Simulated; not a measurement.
Excited configurations of neutral astatine: one electron is placed in a higher orbital outside [Hg] 6p4. The ground configuration is [Hg] 6p5. Method: scalar-relativistic Kohn-Sham, r2SCAN, spin-unpolarised, spherical densities, finite nucleus; meta-GGA in the generalised Kohn-Sham scheme; Fermi nuclear charge, rms radius 5.5391 fm; computed with a radial shooting solver on a logarithmic mesh with Libxc functionals. Excitation = E - E(ground); binding = E(ion) - E, where the ion is the core of charge +1; n* = 1/sqrt(2 binding) in atomic units, and the quantum defect is n - n*.

outer orbital  excitation (eV)  binding (eV)     n*  quantum defect  eigenvalue (eV)  <r> (bohr)
6d                       9.022         1.727  2.807           3.193           -0.598       8.405
7s                       7.318         3.430  1.992           5.008           -2.003       6.162
7p                       8.630         2.119  2.534           4.466           -1.160       8.849
7d                       9.673         1.076  3.557           3.443           -0.553       16.70

The Delta-SCF ionisation energy is 10.749 eV (NIST Atomic Spectra Database: 9.318 eV, measured). Self-interaction in the functional shifts the binding energies and quantum defects, so they are the method's values and not measured ones. Spin polarisation and multiplet splitting are left out, so open shells lie too high by an amount that depends on their filling. Spin-orbit splitting is averaged out at the scalar-relativistic level.

Beside tabulated values, note that spin-unpolarised runs miss the spin-polarisation part of the exchange energy of open shells, and scalar-relativistic runs lack spin-orbit coupling.

Time and hardware: 6 timed runs behind this took 0.1 to 0.22 s of wall time each (median 0.11 s), on one thread (processor not recorded).
